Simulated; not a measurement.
Reactions of `CB(O)B(O)O`.

Isolated molecules relaxed with PBE0-D4/def2-TZVP; ΔE leaves out vibrations. CCSD(T)/CBS adds triple-zeta CCSD(T) − MP2 to the extrapolated MP2 energy (def2 sets, frozen cores). This one scheme is used for every species. DFT in def2-TZVPP. Elements past krypton have def2 core potentials. For Br, Se, Te outer-core shells are correlated without core-valence functions, which leaves a few kJ/mol of doubt a bond. Scalar relativity is left out up to krypton. Each species was taken in one conformer, which may not be the lowest.

| reaction | PBE0-D4 (eV) | ωB97X-V (eV) |
| --- | --- | --- |
| `CB(O)B(O)O` + CH₃NH₂ → `NCB(O)O` + `CBO` | -0.54 | -0.54 |
| `CB(O)B(O)O` + `C=[Se]` → `CB(O)C=[Se]` + `OBO` | -0.74 | -0.70 |
| `CB(O)B(O)O` + `CC(C)[TeH]` → `CC(C)[Te]B(O)O` + `CBO` | -0.80 | -0.77 |
| `CB(O)B(O)O` + HBr → `CB(O)Br` + `OBO` | -1.35 | -1.34 |
| `CB(O)B(O)O` + H₂S → `OB(O)S` + `CBO` | -0.95 | -0.93 |
| `CB(O)B(O)O` + `OCF` → `CB(O)OCF` + `OBO` | -1.68 | -1.73 |
| `CB(O)B(O)O` + H₂S → `CB(O)S` + `OBO` | -1.16 | -1.12 |
| `CB(O)B(O)O` + CH₃OH → `COB(O)O` + `CBO` | -1.65 | -1.70 |
| `CB(O)B(O)O` + `OCS` → `CB(O)SCO` + `OBO` | -1.26 | -1.21 |
| `CB(O)B(O)O` + `O[SiH3]` → `OB(O)O[SiH3]` + `CBO` | -1.67 | -1.71 |

(1) Give the CCSD(T)/CBS values in the same order. (Estimate.)

Largest T1 diagnostic: 0.015, for `C=[Se]`.

Answers

(1) The program gave: -0.53, -0.74, -0.83, -1.37, -0.93, -1.73, -1.13, -1.69, -1.24, -1.71 eV.

Wall times of runs on species here (2 to 16 atoms): PBE0-D4/def2-TZVPP single point (22 runs), 0.25 to 6 s each on 2 to 4 threads, plus one NVIDIA H100 GPU for 2 of the runs; PBE0-D4/def2-TZVP vibrational analysis (18 runs), 2.9 s to 3.7 min each on 2 to 4 threads, plus one NVIDIA H100 GPU for one of the runs. They ran on various AMD EPYC, Arm Neoverse and Intel Xeon processors (where recorded). Some hosts and some GPUs were shared, and the program was a development build.
